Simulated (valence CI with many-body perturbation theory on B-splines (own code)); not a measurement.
**At19+: one-electron terms**

Computed by valence CI with perturbative core correlation (CI+MBPT): six valence electrons over a frozen Dirac-Fock core [Kr] 4d10 4f14, radial functions for each j: 9 s, 9 p, 8 d, 6 f, 3 g, 1 h, with the one-electron correlation potential Σ1, the two-electron term Σ2, the three-electron term Σ3, Breit, model QED; selected CI, second order for the rest, scaled by the run's own slope (own B-spline code, finite nucleus).

No measured spectrum was set against this ion. As an estimate, levels hold to about 250 cm⁻¹ or 0.2 % of their energy and the worst to 1 %, as in measured heavy ions of charge 2 to 7. The list stops below the first excitations out of the core.

These are the spectroscopic orbitals of the CI (the correlating ones are not listed), shaped by the core and the other valence electrons. h is the expectation value of the core's Dirac-Fock operator, without the valence repulsion; Σ1 is computed up to l = 3 at one energy for each symmetry, that of its lowest orbital but kept below the first core excitation, so for empty shells it is not the orbital's own correlation shift; Breit and QED include the response of the core.

| Orbital | h (hartree) | Σ1 (cm⁻¹) | Breit (cm⁻¹) | QED (cm⁻¹) | ⟨r⟩ (bohr) |
| --- | --- | --- | --- | --- | --- |
| 5s1/2 | -26.726 | -23216 | 4465 | 3812 | 0.7483 |
| 6s1/2 | -15.668 | -6908 | 1807 | 1533 | 1.304 |
| 7s1/2 | -10.334 | -3095 | 895 | 770 | 2.013 |
| 8s1/2 | -7.3399 | -1702 | 520 | 447 | 2.866 |
| 5p1/2 | -24.732 | -22042 | 6722 | 290 | 0.7756 |
| 6p1/2 | -14.7 | -6588 | 2705 | 114 | 1.363 |
| 7p1/2 | -9.8012 | -3052 | 1382 | 59.2 | 2.095 |
| 8p1/2 | -7.0149 | -1708 | 816 | 35.0 | 2.974 |
| 5p3/2 | -23.186 | -17456 | 3428 | 516 | 0.8329 |
| 6p3/2 | -13.999 | -5569 | 1436 | 215 | 1.436 |
| 7p3/2 | -9.4201 | -2651 | 844 | 113 | 2.184 |
| 8p3/2 | -6.7838 | -1506 | 505 | 67.6 | 3.079 |
| 5d3/2 | -20.032 | -13456 | 2172 | -146 | 0.9001 |
| 6d3/2 | -12.434 | -4653 | 950 | -63.8 | 1.562 |
| 7d3/2 | -8.5387 | -2370 | 528 | -35.4 | 2.357 |
| 5d5/2 | -19.741 | -12638 | 1333 | -22.3 | 0.9167 |
| 6d5/2 | -12.296 | -4451 | 586 | -10.1 | 1.582 |
| 7d5/2 | -8.4608 | -2280 | 334 | -5.7 | 2.380 |
| 5f5/2 | -15.91 | -8004 | 352 | -91.4 | 1.055 |
| 6f5/2 | -10.409 | -3525 | 193 | -47.5 | 1.786 |
| 5f7/2 | -15.841 | -7811 | 48.0 | -55.5 | 1.061 |
| 6f7/2 | -10.375 | -3453 | 27.4 | -29.2 | 1.794 |
| 5g7/2 | -12.574 |  | 24.7 | -2.8 | 1.239 |
| 5g9/2 | -12.574 |  | -24.7 | 1.6 | 1.239 |

Among the shells of the start configuration 5s2 5p4, Σ1 is largest in size for 5s1/2, where it is 0.40 % of h.

Lowest root of each symmetry, sizes in configuration state functions:

```csv
J,Parity,Roots,Reference,Variational,Second order,Change by selected CI (cm⁻¹),Change by second order (cm⁻¹)
0,even,2,24,14486,643661,-14921,-43
1,even,1,46,20232,1214389,-13651,-80
2,even,2,65,31798,2402784,-13783,-76
0,odd,1,29,16612,621441,-20653,-61
1,odd,1,75,37805,1521158,-20819,-110
2,odd,2,91,57234,3370917,-20634,-143
3,odd,1,81,46351,3403583,-21842,-153
```

Run time: the run behind this took 5 min (wall time) on one thread of Intel Xeon at 2.3 GHz. The host was shared, so the time is rough.
